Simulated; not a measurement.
Species: the niobium ion Nb+. Configuration: [Kr] 4d4. Method: scalar-relativistic Kohn-Sham, PW91, spin-unpolarised, spherical densities, finite nucleus; Fermi nuclear charge, rms radius 4.324 fm; computed with a radial shooting solver on a logarithmic mesh with Libxc functionals.

Normalised radial functions P(r) = r R(r), r in bohr:

r,4d
0.002441,0.0000
0.0037,0.0000
0.005608,0.0001
0.008502,0.0002
0.01289,0.0008
0.01938,0.0023
0.02938,0.0069
0.04453,0.0196
0.06751,0.0508
0.1023,0.1160
0.1539,0.2172
0.2333,0.3140
0.3536,0.2863
0.5361,0.0277
0.8126,-0.3857
1.222,-0.6847
1.852,-0.6837
2.808,-0.4599
4.257,-0.2039
6.453,-0.0519

4d: eigenvalue -9.360 eV, 1 radial node at r = 0.553 bohr, <r> = 2.06 bohr, 90 % of the charge inside 3.36 bohr.

The calculation behind this took 0.11 s (wall time) on one thread (processor not recorded).
